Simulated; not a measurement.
`[SiH3]C1N=[C]1[ZnH]` + `C=C(C)F` → `C/C(F)=[CH]\[ZnH]` + `[SiH3]C1C=N1`  (formal exchange of groups at a Zn–C bond)

Program: an electronic-structure code. Geometries: PBE0-D4/def2-TZVP. ΔE: electronic, gas phase. CCSD(T)/CBS adds triple-zeta CCSD(T) − MP2 to the extrapolated MP2 energy (def2 sets, frozen cores). Functionals use def2-TZVPP. B3LYP here is the variant with VWN-RPA as its local correlation; programs differ in this. Scalar relativity is left out up to krypton.

`[SiH3]C1N=[C]1[ZnH]`:

```xyz
10

Si    1.400   -0.652    0.783
C     0.212   -0.552   -0.647
N    -1.203   -1.091   -0.473
C    -1.096    0.155   -0.551
Zn   -2.155    1.766   -0.517
H     2.606    0.177    0.502
H     0.730   -0.130    2.006
H     1.852   -2.046    1.044
H     0.620   -0.690   -1.649
H    -2.966    3.063   -0.497
```

`C=C(C)F`:

Cartesian coordinates in Å:
```
C 1.137 -0.826 -0.129
C 0.382 0.206 0.205
C -1.058 0.425 -0.057
F 0.932 1.236 0.877
H 2.187 -0.853 0.129
H 0.706 -1.657 -0.668
H -1.600 0.552 0.885
H -1.203 1.336 -0.644
H -1.483 -0.418 -0.599
```

`C/C(F)=[CH]\[ZnH]`:

Cartesian coordinates in Å:
```
C 0.408 1.269 0.260
C -0.754 0.376 0.019
F -1.904 1.093 0.073
C -0.797 -0.928 -0.223
Zn 0.749 -2.054 -0.326
H 1.347 0.718 0.223
H 0.437 2.064 -0.491
H 0.320 1.750 1.238
H -1.798 -1.331 -0.363
H 1.990 -2.957 -0.409
```

`[SiH3]C1C=N1`:

Cartesian coordinates in Å:
```
Si -0.982 0.807 0.174
C 0.628 -0.129 0.331
C 1.082 -1.112 -0.638
N 0.583 -1.689 0.341
H -0.713 2.207 -0.255
H -1.834 0.134 -0.840
H -1.698 0.849 1.477
H 1.386 0.287 0.996
H 1.549 -1.353 -1.585
```

(1) Is it downhill or uphill in electronic energy at CCSD(T)/CBS, and by how much? (Best estimate.)

(2) What do these levels give: PBE0-D4, ωB97X-V, ωB97M-V, B2PLYP, PBE, r2SCAN, PBE0, B3LYP, MP2/def2-TZVPP, SCS-MP2/def2-QZVPP, HF/CBS(def2), MP2/CBS(def2)? (An estimate is asked.)

Largest T1 diagnostic among the species: 0.015.

Results:

(1) The calculation gave: Uphill: ΔE = +0.29 eV.

(2) Computed: PBE0-D4 0.29, ωB97X-V 0.30, ωB97M-V 0.29, B2PLYP 0.30, PBE 0.27, r2SCAN 0.27, PBE0 0.30, B3LYP 0.31, MP2/def2-TZVPP 0.29, SCS-MP2/def2-QZVPP 0.30, HF/CBS(def2) 0.41, MP2/CBS(def2) 0.27 eV.

In def2-TZVPP, CCSD(T) changes the Hartree–Fock value by −0.10 eV (the triples alone add −0.02 eV) and MP2 changes it by −0.12 eV.

Wall-clock times of runs on species here (9 to 10 atoms): PBE0-D4/def2-TZVPP single point (4 runs), 1.4 to 5.5 s each; B97M-V/def2-TZVPP single point (2 runs), 4.1 to 8.5 s each; wB97M-V/def2-TZVPP single point (4 runs), 5.5 to 21 s each; MP2/def2-QZVPP single point (2 runs), 9.5 to 19 s each; CCSD(T)/def2-TZVPP single point (2 runs), 37 to 51 s each; PBE0-D4/def2-TZVP vibrational analysis (2 runs), 53 to 98 s each. They ran on 2 to 4 threads of various AMD EPYC and Arm Neoverse processors. The hosts were shared, and the program was a development build.
